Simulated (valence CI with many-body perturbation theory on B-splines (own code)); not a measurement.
The numbers below are computed, except where a source is named.
Cf LVII: magnetic and hyperfine properties of the levels

Level of theory: relativistic CI+MBPT: six valence electrons over a frozen Dirac-Fock core [Kr], a basis of 7 s, 7 p, 8 d, 6 f, 4 g, 1 h functions for each j, with the one-electron correlation potential Σ1, the two-electron term Σ2, the three-electron term Σ3, Breit, model QED; selected CI, second order for the rest, scaled by the run's own slope (own B-spline code, finite nucleus).

The last digits are not significant, and no measured levels were compared; by estimate large intervals hold to a few tenths of a per cent, small ones and those within an open d or f shell to about a per cent. Among the levels kept, up to 680 cm⁻¹ of a level comes from second order outside the variational space, and about a tenth of that is noise between levels of different J, which matters for small intervals. The list stops below the first excitations out of the core. Only levels of the ground parity were solved; by the run's estimate the other parity begins above the list, which can be wrong where configurations are misplaced.

A/g_I is the dipole constant over the nuclear g factor μ/I (μ in nuclear magnetons, uniformly magnetised nucleus), B/Q the quadrupole constant per barn. Both hold the static response of the core; the bare values leave it out. Large factors of s and p1/2 electrons are usually good to 5 to 10 %; those of open d and f shells near neutrality can be off by tens of per cent, and small factors of p3/2, d and f electrons come from cancelling terms and can be off by a factor of two or in sign, in half-filled shells by more. B is blank for J = 1/2, where it vanishes, and for nearly pure S terms. Energies count from the lowest level. Levels with J = 0 are left out.

Levels are named by their leading jj configuration (3d3/2^4 stands for four electrons in 3d with j = 3/2), which in mixed levels can hold well under half, so a name can repeat and another be missing. Letters in brackets count levels of one name in rising energy.

```
                    Level  E (cm⁻¹)      g  A/g_I (MHz)  A/g_I bare  B/Q (MHz/b)  B/Q bare
    (4d3/2^4 4d5/2^2) J=4         0  1.215        29000       30400        55400     53200
    (4d3/2^4 4d5/2^2) J=2     35767  1.229        28600       30100       -36300    -34800
(4d3/2^3 4d5/2^3) J=3 [a]    598350  1.313        16500       18600        -3650     -3780
(4d3/2^3 4d5/2^3) J=4 [a]    601650  1.188        30100       31300        55000     53400
(4d3/2^3 4d5/2^3) J=1 [a]    621230  1.216        32100       33600       -19300    -18400
    (4d3/2^3 4d5/2^3) J=5    640930  1.129        38100       38900        32200     31300
    (4d3/2^3 4d5/2^3) J=6    643970  1.097        43400       44000       -64200    -62300
(4d3/2^3 4d5/2^3) J=2 [a]    671770  1.006        53000       52900       -39900    -38200
(4d3/2^3 4d5/2^3) J=3 [b]    680190  1.069        46500       46900         2560      2000
(4d3/2^3 4d5/2^3) J=1 [b]    743000  1.281        13700       15400        41400     39800
(4d3/2^3 4d5/2^3) J=4 [b]    746700  1.052        48800       49100       -57000    -55300
(4d3/2^3 4d5/2^3) J=2 [b]    750950  1.119        39700       40400        82900     80000
(4d3/2^3 4d5/2^3) J=3 [c]    751050  1.057        48400       48700       -67600    -65100
(4d3/2^2 4d5/2^4) J=2 [a]   1222300  1.420          701        3460       -19900    -19200
(4d3/2^2 4d5/2^4) J=4 [a]   1251200  1.107        40300       40900        18600     18500
(4d3/2^2 4d5/2^4) J=3 [a]   1261200  1.202        27900       29200       -17400    -16700
    (4d3/2^2 4d5/2^4) J=5   1273400  1.087        44400       44900       -41000    -39300
    (4d3/2^2 4d5/2^4) J=6   1291000  1.053        48300       48600       -56300    -54100
(4d3/2^2 4d5/2^4) J=3 [b]   1302900  0.992        55300       55100        -1830     -1730
    (4d3/2^2 4d5/2^4) J=1   1304900  0.977        57400       57100       -17100    -16500
(4d3/2^2 4d5/2^4) J=4 [b]   1321000  1.039        51000       51200         1740      1410
(4d3/2^2 4d5/2^4) J=2 [b]   1325400  1.050        49100       49300       -39000    -37800
(4d3/2^2 4d5/2^4) J=2 [c]   1380300  0.910        66000       65300         5840      5800
(4d3/2^2 4d5/2^4) J=4 [c]   1402800  1.156        34300       35200       -69200    -66800
(4d3/2^2 4d5/2^4) J=2 [d]   1475600  1.034        49900       50000        58500     56500
```

Timing: the calculation behind this took 22 min on one thread of Intel Xeon at 2.3 GHz. The host was shared with other jobs, which can slow a run.
